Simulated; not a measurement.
Reactions of Cl2FH3SiSn (`[F][Sn]([SiH3])([Cl])[Cl]`).

Gas-phase electronic energies from the program, PBE0-D4/def2-TZVP geometries. CCSD(T)/CBS adds triple-zeta CCSD(T) − MP2 to the extrapolated MP2 energy (def2 sets, frozen cores). Functionals use def2-TZVPP. B3LYP here is the variant with VWN-RPA as its local correlation; programs differ in this. def2 core potentials past Kr. For Sn, Te, Y outer-core shells are correlated without core-valence functions, which leaves a few kJ/mol of doubt a bond. One conformer a species, not always the lowest.

```
                                                                                                 reaction  CCSD(T)/CBS(def2) (kJ/mol)
`[F][Sn]([SiH3])([Cl])[Cl]` + `C[N](C)[Y]([OH])[OH]` → `C[N](C)[Y]([OH])[O][SiH3]` + `[F][SnH]([Cl])[Cl]`                           ?
                           `[F][Sn]([SiH3])([Cl])[Cl]` + `CC(C)S` → `CC(C)S[SiH3]` + `[F][SnH]([Cl])[Cl]`                          -9
                     `[F][Sn]([SiH3])([Cl])[Cl]` + `CC[SiH2]O` → `CC[SiH2]O[SiH3]` + `[F][SnH]([Cl])[Cl]`                         -59
                   `[F][Sn]([SiH3])([Cl])[Cl]` + `BN[SiH2]F` → `BN([SiH3])[SiH2]F` + `[F][SnH]([Cl])[Cl]`                           ?
    `[F][Sn]([SiH3])([Cl])[Cl]` + `N[SiH]([SiH3])Cl` → `[F][Sn]([Cl])([Cl])[Cl]` + `N[SiH]([SiH3])[SiH3]`                          83
      `[F][Sn]([SiH3])([Cl])[Cl]` + `[SiH3]CN[SiH2]Cl` → `[SiH3][Sn]([Cl])([Cl])[Cl]` + `F[SiH2]NC[SiH3]`                         -72
                           `[F][Sn]([SiH3])([Cl])[Cl]` + `SC1CO1` → `[SiH3]SC1CO1` + `[F][SnH]([Cl])[Cl]`                         -12
                         `[F][Sn]([SiH3])([Cl])[Cl]` + `OC[TeH]` → `[SiH3]OC[TeH]` + `[F][SnH]([Cl])[Cl]`                         -38
```

**Question.** Fill in the missing values. (Estimate.)

**Answer.** The program gave: `[F][Sn]([SiH3])([Cl])[Cl]` + `C[N](C)[Y]([OH])[OH]` → `C[N](C)[Y]([OH])[O][SiH3]` + `[F][SnH]([Cl])[Cl]`: -67.6 kJ/mol; `[F][Sn]([SiH3])([Cl])[Cl]` + `BN[SiH2]F` → `BN([SiH3])[SiH2]F` + `[F][SnH]([Cl])[Cl]`: +7.1 kJ/mol.

Largest T1 diagnostic: 0.014, for `C[N](C)[Y]([OH])[OH]`.

Wall-clock times of runs on species here (5 to 17 atoms): PBE0-D4/def2-TZVPP single point (20 runs), 1.1 to 5.5 s each on 2 to 4 threads, plus one NVIDIA H100 GPU for 4 of the runs; PBE0-D4/def2-TZVP vibrational analysis (12 runs), 63 s to 3.4 min each on 2 to 4 threads, plus one NVIDIA H100 GPU for one of the runs. They ran on various AMD EPYC, Arm Neoverse and Intel Xeon processors (where recorded). Some hosts and some GPUs were shared, so the times are rough. The program was a development build.
